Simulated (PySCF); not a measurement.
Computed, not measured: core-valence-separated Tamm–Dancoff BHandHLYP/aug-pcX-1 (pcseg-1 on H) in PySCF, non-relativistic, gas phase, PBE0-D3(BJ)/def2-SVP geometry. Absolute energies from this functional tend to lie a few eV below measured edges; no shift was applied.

Main lines of an unknown, eV (oscillator strength): C K: 282.6 (0.067), 283.1 (0.058), 283.4 (0.079), 283.4 (0.066), 283.5 (0.070); N K: 396.7 (0.059), 396.7 (0.057). Listed: the first five lines at most of each edge with a tenth or more of its strongest line's intensity; roots within 0.03 eV on the same or equivalent atoms are summed. Only the lowest roots were sought, and the top ones are left out.

Question: Which candidate gives them?
A. `C=C=CC#CC#N`
B. `C#CCC#CC#N`

Answer: A. 

- `C=C=CC#CC#N`: C K: 282.6 (0.067), 283.1 (0.058), 283.4 (0.079), 283.4 (0.066), 283.5 (0.070); N K: 396.7 (0.059), 396.7 (0.057). First C line listed at 282.6 eV, hole on the central carbon of cumulated double bonds; first N line listed at 396.7 eV, hole on the nitrile nitrogen (1s→π*).
- `C#CCC#CC#N`: C K: 283.4 (0.068), 283.5 (0.066), 283.6 (0.063), 283.6 (0.025), 283.7 (0.024); N K: 396.7 (0.059), 396.8 (0.059). First C line listed at 283.4 eV, hole on the alkyne carbon (1s→π*); first N line listed at 396.7 eV, hole on the nitrile nitrogen (1s→π*).

One conformer each; other structures than these candidates weren't tested.

Cost: of two timed runs behind this (inputs of 10 atoms), the shorter needed 16 s of wall time and the longer 31 s, on one thread of Arm Neoverse V2 (where recorded). Some hosts were shared with other jobs.
